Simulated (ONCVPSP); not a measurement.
**curium: ONCV pseudisation with PBE, scalar-relativistic reference atom.**

curium (Cm), optimised norm-conserving Vanderbilt (ONCV), made with ONCVPSP 4.0.1 (PBE, scalar-relativistic). Core [Xe] 4f14 5d10, reference 5f7 6s2 6p6 6d1 7s1.5 (charge +0.5). Waves: 6s+7s: rc 2.60 bohr, ncon 3, nbas 7, qcut 2.8 1/bohr, 2 projectors; 6p: rc 2.45 bohr, ncon 3, nbas 7, qcut 4.5 1/bohr, 2 projectors, debl 1.1 Ha; 6d: rc 4.00 bohr, ncon 5, nbas 10, qcut 2.9 1/bohr, 2 projectors, debl 2 Ha; 5f: rc 1.15 bohr, ncon 5, nbas 10, qcut 6.5 1/bohr, 2 projectors, debl 2.3 Ha. Local part: polynomial inside 0.95 bohr (lpopt 5, dvloc0 1 Ha). Core correction: Teter function, fcfact 1.75, rcfact 1.3.

Poles of the logarithmic derivatives, all-electron (AE) and pseudo (PS). Narrow ghost or core levels that the grid stepped over were put in at their known energies. s: poles at -2.1, 1.7 (AE) and -2.1, 1.5, 3.0 (PS) Ha. p: poles at -0.8, 3.7 (AE) and -0.8, 3.4 (PS) Ha. d: poles at -0.1, 1.3, 3.5 (AE) and -2.7, -0.1, 1.3, 3.8 (PS) Ha. f: poles at 2.9 (AE) and 2.9 (PS) Ha. Test radii: s 2.64, p 2.49, d 4.06, f 1.16 bohr.

* Cutoffs needed: 321 Ha and 347 Ha (the cutoffs (Ha) at which the residual kinetic energy of the hardest occupied pseudo-wave falls to 1 and 0.1 mHa per electron)
* Ghost test: ghosts flagged at negative energy: s at -295.7 eV, p at -157.4 eV, d at -73.9 eV, f at -442.0 eV; GHOST(+) flags only above 600 eV; a true bound ghost makes a file unfit for plane-wave use
* Largest excitation error: +29 meV (all-electron minus pseudo) for 5f7 6s2 6p6 6d0 7s2 7p1, out of 4 test configurations
* rms error of d²Exc/dni dnj: 4.73 mHa without and 2.82 mHa with the model core

Cost: the ONCVPSP run behind this took 7.6 s (wall time) on one thread (processor not recorded).
